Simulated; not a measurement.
H2ClNSi, SMILES `N[Si]Cl` (charge 0, multiplicity 3).

Z-matrix (Å, degrees):
```
N
H 1 1.0074
H 1 1.0074 2 112.88
Si 1 1.7048 2 121.91 3 -159.83
Cl 4 2.0681 1 119.61 2 -100.95
```
Charge 0, spin multiplicity 3.

### Question
Give the CASSCF energy and the corrected energy for frozen-core SC-NEVPT2@CASSCF(2e,2o)/cc-pVTZ // PBE0-D3(BJ)/def2-TZVP.

### Answer

```
Quantity                    Value
-------------------  ------------
CASSCF energy        -804.0969 Ha
corrected energy     -804.5738 Ha
```
